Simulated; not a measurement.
Reaction (substitution at a C–N bond): `C=C(I)NC` + `[O]=[Mo]([OH])([OH])([Cl])[Cl]` → `C[O][Mo](=[O])([OH])([Cl])[Cl]` + `C=C(N)I`

Program: an electronic-structure code. Geometries: PBE0-D4/def2-TZVP. ΔE: electronic, gas phase. CCSD(T)/CBS is the MP2 limit (def2-TZVPP, def2-QZVPP) plus CCSD(T) − MP2 in def2-TZVPP, frozen cores. def2 core potentials past Kr. For I, Mo outer-core shells are correlated without core-valence functions, which leaves a few kJ/mol of doubt a bond. One conformer a species, not always the lowest.

| level | ΔE (kJ/mol) |
| --- | --- |
| HF/def2-TZVPP | 2.8 |
| MP2/def2-QZVPP | 8.2 |
| SCS-MP2/def2-QZVPP | 6.9 |
| MP2/CBS(def2) | 9.0 |

(1) What does CCSD(T)/CBS give? (Best estimate.)

Largest T1 diagnostic among the species: 0.024, so the coupled-cluster value is less sure than usual.

## Answers

(1) Computed: +7.8 kJ/mol. The listed levels differ from it by -5.0, 0.4, -0.9, 1.2 kJ/mol.

CCSD(T)/CBS has its own doubt, a few kJ/mol and more with outer-core shells, so smaller differences from it don't rank the levels.

Wall-clock times of runs on species here: PBE0-D4/def2-TZVP vibrational analysis (2 runs), 1.9 min each. They ran on 2 threads of AMD EPYC 7R13 or Arm Neoverse V2, plus one NVIDIA H100 GPU for one of the runs. Shared hosts and GPUs; development build.
